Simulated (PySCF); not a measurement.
Identify the unknown among the candidates.

All candidates are C7H11FOS.

* NMR, other nuclei: isotropic shieldings of nuclei other than C and H, by class: 274 (1 O), 320 (1 F), 357 (1 S) ppm [GIAO PBE0/pcSseg-1]
* Dipole: 2.49 D [PBE0/pcSseg-1]
* 1H NMR: chemical shifts (computed TMS as zero) by class: 5.28 (1 H), 4.60 (1 H), 4.58 (1 H), 3.08 (1 H), 2.53 (1 H), 1.97 (3 H), 1.29 (3 H) ppm [GIAO PBE0/pcSseg-1]
* 13C NMR: chemical shifts (computed TMS as zero) by class: 98.6 (1 C), 91.1 (1 C), 85.7 (1 C), 80.2 (1 C), 65.6 (1 C), 34.8 (1 C), 16.7 (1 C) ppm [GIAO PBE0/pcSseg-1]
* Rotational structure: rotational constants A, B, C: 1.810, 0.729, 0.643 GHz [GFN2-xTB]

The electronic properties come from PySCF, for the isolated species, density fitting. Levels stand in brackets. One conformer (not necessarily the lowest) at the GFN2-xTB geometry, without solvent, vibrations or thermal averaging. NMR values are class means; diastereotopic atoms form classes of their own.

Task: Which candidate is it?
A. `C=C(F)[C@H]1CC[S@](=O)CC1`
B. `CS/C(=C\F)[C@@H](C)C(C)=O`
C. `CCCC1=CC[C@@H](F)[S@@]1=O`
D. `C#C[C@@](C)(F)SCOCC`

Result: D. It is `C#C[C@@](C)(F)SCOCC`. Numbering: `[CH:1]#[C:2][C@@:3]([CH3:4])([F:5])[S:6][CH2:7][O:8][CH2:9][CH3:10]`. Its formula, C7H11FOS, gives 2 degrees of unsaturation: 0 rings and 2 π bonds in the structure found. 7 carbons fall into 7 classes; from least to most shielded: sp3 C–F carbon [C3] (98.6 ppm), terminal alkyne carbon [C1] (91.1 ppm), alkyne carbon [C2] (85.7 ppm), sp3 carbon bound to oxygen [C7] (80.2 ppm), sp3 carbon bound to oxygen [C9] (65.6 ppm), methyl carbon [C4] (34.8 ppm), methyl carbon [C10] (16.7 ppm). Hydrogen classes from least to most shielded: 1 H on an sp3 carbon bound to oxygen, C7 (5.28 ppm), 1 H on an sp3 carbon bound to oxygen, C7 (4.60 ppm), 1 H on an sp3 carbon bound to oxygen, C9 (4.58 ppm), 1 H on an sp3 carbon bound to oxygen, C9 (3.08 ppm), 1 H on a terminal alkyne carbon, C1 (2.53 ppm), 3 H on a methyl carbon, C4 (1.97 ppm), 3 H on a methyl carbon, C10 (1.29 ppm). The other shieldings belong to: 274 ppm, ether oxygen [O8]; 320 ppm, alkyl fluorine [F5]; 357 ppm, sulfide sulfur [S6]. The optimised geometry has point group C1 and is an asymmetric top.

The others, at the same levels:
- `CS/C(=C\F)[C@@H](C)C(C)=O` fails: its computed 13C shifts are 211.0 (1 C), 159.3 (1 C), 126.2 (1 C), 50.0 (1 C), 32.2 (1 C), 21.5 (1 C), 19.5 (1 C) ppm, 1H shifts are 7.08 (1 H), 2.65 (3 H), 2.53 (1 H), 2.31 (3 H), 1.25 (3 H) ppm and rotational constant A is 1.560 GHz (against 1.810 GHz).
- `C=C(F)[C@H]1CC[S@](=O)CC1` fails: it has 5 carbon classes against 7; its computed 13C shifts are 184.9 (1 C), 96.6 (1 C), 49.8 (2 C), 40.8 (1 C), 21.5 (2 C) ppm, 1H shifts are 4.81 (1 H), 4.58 (1 H), 3.20 (2 H), 2.62 (2 H), 2.48 (2 H), 2.39 (1 H), 1.71 (2 H) ppm and rotational constant A is 2.394 GHz (against 1.810 GHz).
- `CCCC1=CC[C@@H](F)[S@@]1=O` fails: its computed 13C shifts are 165.5 (1 C), 135.7 (1 C), 117.9 (1 C), 45.1 (1 C), 34.6 (1 C), 28.3 (1 C), 16.8 (1 C) ppm, 1H shifts are 6.19 (1 H), 5.68 (1 H), 3.70 (1 H), 3.07 (1 H), 2.71 (1 H), 2.38 (1 H), 1.97 (1 H), 1.26 (1 H), 1.14 (3 H) ppm and dipole moment is 3.35 D (against 2.49 D).

Each candidate is one conformer, not necessarily the lowest. The conformers computed, where there is a choice (atom-mapped SMILES and torsion angles):
- `[CH:1]#[C:2][C@@:3]([CH3:4])([F:5])[S:6][CH2:7][O:8][CH2:9][CH3:10]`: C2–C3–S6–C7 38°, C3–S6–C7–O8 -79°, S6–C7–O8–C9 -67°, C7–O8–C9–C10 174°
- `[CH3:1][S:2]/[C:3](=[CH:4]\[F:5])[C@@H:6]([CH3:7])[C:8]([CH3:9])=[O:10]`: C1–S2–C3–C4 -5°, S2–C3–C6–C7 122°, C3–C6–C8–C9 87°
- `[CH3:1][CH2:2][CH2:3][C:4]1=[CH:5][CH2:6][C@@H:7]([F:8])[S@@:9]1=[O:10]`: C1–C2–C3–C4 -178°, C2–C3–C4–C5 -117°

The conformers of `C=C(F)[C@H]1CC[S@](=O)CC1` aren't listed.

Time and hardware: 4 timed runs behind this (PBE0/pcSseg-1 NMR shielding; inputs of 21 atoms) took 51 to 89 s of wall time each, on one thread of various Arm Neoverse and Intel Xeon processors (where recorded). Some hosts were shared with other jobs, which can slow a run.
